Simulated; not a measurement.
Species: the radium ion Ra+. Configuration: [Rn] 7s1 (the NIST ground configuration). All-electron calculation, scalar-relativistic Kohn-Sham, PBE, spin-unpolarised, spherical densities, finite nucleus; Fermi nuclear charge, rms radius 5.7211 fm. Program: a radial shooting solver on a logarithmic mesh with Libxc functionals.

Unscreened Slater integrals over Kohn-Sham orbitals (hartree).

integral,value
"F0(7s,7s)",0.20932
"F0(7s,6p)",0.25518
"G1(7s,6p)",0.026888
"F0(7s,6s)",0.26168
"G0(7s,6s)",0.011218
"F0(7s,5d)",0.27230
"G2(7s,5d)",0.010094
"F0(6p,6p)",0.43266
"F2(6p,6p)",0.23612
"F0(6p,6s)",0.47447
"G1(6p,6s)",0.29546
"F0(6p,5d)",0.53015
"F2(6p,5d)",0.17321
"G1(6p,5d)",0.055017
"G3(6p,5d)",0.050860
"F0(6s,6s)",0.53740
"F0(6s,5d)",0.63402
"G2(6s,5d)",0.11542
"F0(5d,5d)",0.90383
"F2(5d,5d)",0.47879
"F4(5d,5d)",0.32451

Time and hardware: the calculation behind this needed 0.23 s of wall time on one thread (processor not recorded).
